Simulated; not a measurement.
All-electron atom: Db XXXV in [Kr] 4d10 4f14 5s2 5p(1/2: 1, 3/2: 4) 5d(3/2: 4, 5/2: 0) (not the ground configuration).

Calculated with a radial shooting solver on a logarithmic mesh with Libxc functionals: Dirac Kohn-Sham, PBE, spin-unpolarised, spherical densities, finite nucleus; Fermi nuclear charge, rms radius 5.96 fm (estimated from 0.836 A^(1/3) + 0.57 fm).

Energy parts (eV):
| part | energy |
|---|---|
| total | -1066320.15 |
| kinetic | 1430531.53 |
| electron-nucleus | -2789371.81 |
| Hartree | 308074.95 |
| exchange-correlation | -15554.82 |

Orbitals (lengths in bohr, moments of r in powers of bohr):
orbital  occ.  eigenvalue (eV)       <r^4>  <1/r>
1s1/2       2        -162159.3   9.346e-08  159.1
2s1/2       2        -32815.97  0.00001173  41.68
2p1/2       2        -31896.37   6.341e-06  41.91
2p3/2       4        -24323.56  0.00001575  26.61
3s1/2       2        -9404.860   0.0004164  14.87
3p1/2       2        -8967.976   0.0003416  14.83
3p3/2       4        -7159.808   0.0006576  10.76
3d3/2       4        -6476.634   0.0004011  10.66
3d5/2       6        -6143.456   0.0004774  9.976
4s1/2       2        -3319.178    0.007781  6.407
4p1/2       2        -3111.093    0.007593  6.316
4p3/2       4        -2601.312     0.01327  4.928
4d3/2       4        -2275.551     0.01271  4.766
4d5/2       6        -2186.951     0.01460  4.523
4f5/2       6        -1760.738     0.01208  4.312
4f7/2       8        -1734.905     0.01287  4.222
5s1/2       2        -1510.770     0.09832  3.102
5p1/2       1        -1417.724      0.1055  3.018
5p3/2       4        -1255.047      0.1651  2.519
5d3/2       4        -1112.401      0.1914  2.383
5d5/2       0        -1084.361      0.2122  2.298

The highest occupied level is 5d3/2 at -1112.4 eV. Summed over all electrons, <r^2> = 6.868 bohr^2, which gives a Langevin (diamagnetic) susceptibility term of -5.44 x 10^-6 cm^3/mol. The density falls to 0.001 e/bohr^3 at r = 1.34 bohr.

Cost: the calculation behind this took 0.16 s of wall time on one thread (processor not recorded).
